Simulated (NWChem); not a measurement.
```
               SMILES  formula  geometry optimised at
-  ------------------  -------  ---------------------
A  [CH3][GeH]([F])[F]  CH4F2Ge          PBE0/def2-SVP
B  [CH3][SnH]([F])[F]  CH4F2Sn          PBE0/def2-SVP
C   [Au]([Cl])<-[OH2]  AuH2OCl          PBE0/def2-SVP
D     [OH2]->[Au][Br]  AuH2OBr          PBE0/def2-SVP
```

Task: Rank by vertical ionisation energy (ΔSCF), lowest first, as NWChem gives it at PBE0/def2-SVP; def2 core potentials past Kr.

Result: D (9.09 eV), C (9.43 eV), B (11.32 eV), A (11.73 eV)
